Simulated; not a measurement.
Problem. Mc, 115 electrons, occupied as [Rn] 5f13.5 6d10 7s2 7p3.5 (fractional occupations, a model configuration). Calculated with a radial shooting solver on a logarithmic mesh with Libxc functionals: Dirac Kohn-Sham, PBE, spin-unpolarised, spherical densities, point nucleus; open shells fill j = l - 1/2 first. Some entries of the table are withheld. Estimate them.

| orbital | occ. | eigenvalue (eV) | <1/r> (bohr^-1) | <r> (bohr) |
|---|---|---|---|---|
| 1s1/2 | 2 | -208206.6 | 209.4 | 0.009182 |
| 2s1/2 | 2 | -42922.94 | 56.59 | 0.03775 |
| 2p1/2 | 2 | -41559.03 | (1) | 0.02917 |
| 2p3/2 | 4 | -28799.49 | (2) | 0.04326 |
| 3s1/2 | 2 | -11569.07 | 19.40 | 0.1009 |
| 3p1/2 | 2 | -10977.13 | 19.15 | (3) |
| 3p3/2 | 4 | -7873.132 | 12.14 | (4) |
| 3d3/2 | 4 | -7075.456 | 12.04 | 0.1008 |
| 3d5/2 | 6 | -6570.144 | 11.09 | 0.1075 |
| 4s1/2 | 2 | -3356.820 | 8.134 | 0.2169 |
| 4p1/2 | 2 | -3079.766 | 7.964 | 0.2129 |
| 4p3/2 | 4 | -2187.177 | 5.596 | 0.2584 |
| 4d3/2 | 4 | -1796.807 | 5.428 | 0.2495 |
| 4d5/2 | 6 | -1658.779 | 5.089 | 0.2612 |
| 4f5/2 | 6 | -1147.665 | 4.880 | 0.2401 |
| 4f7/2 | 8 | -1106.694 | 4.754 | 0.2456 |
| 5s1/2 | 2 | -902.2149 | 3.735 | 0.4274 |
| 5p1/2 | 2 | -779.8346 | 3.599 | 0.4345 |
| 5p3/2 | 4 | -519.0322 | 2.688 | 0.5220 |
| 5d3/2 | 4 | -352.5440 | (5) | 0.5482 |
| 5d5/2 | 6 | -316.7035 | (6) | 0.5732 |
| 6s1/2 | 2 | -180.0050 | 1.685 | 0.8559 |
| 6p1/2 | 2 | (7) | 1.563 | 0.9088 |
| 5f5/2 | 6 | -118.3470 | 2.005 | 0.6473 |
| 5f7/2 | 7.5 | -110.3397 | 1.953 | 0.6622 |
| 6p3/2 | 4 | (8) | 1.174 | 1.129 |
| 6d3/2 | 4 | -25.0976 | 0.9320 | 1.401 |
| 6d5/2 | 6 | -19.9820 | 0.8649 | 1.500 |
| 7s1/2 | 2 | -18.5846 | 0.6458 | 2.029 |
| 7p1/2 | 2 | -8.4627 | 0.5239 | 2.473 |
| 7p3/2 | 1.5 | -3.0735 | 0.3467 | 3.646 |

Solution. 
(1) 2p1/2 <1/r> (bohr^-1): 56.01
(2) 2p3/2 <1/r> (bohr^-1): 29.68
(3) 3p1/2 <r> (bohr): 0.09337
(4) 3p3/2 <r> (bohr): 0.1185
(5) 5d3/2 <1/r> (bohr^-1): 2.490
(6) 5d5/2 <1/r> (bohr^-1): 2.350
(7) 6p1/2 eigenvalue (eV): -134.7002
(8) 6p3/2 eigenvalue (eV): -75.6637

Timing: the run behind this took 0.24 s (wall time) on one thread (processor not recorded).
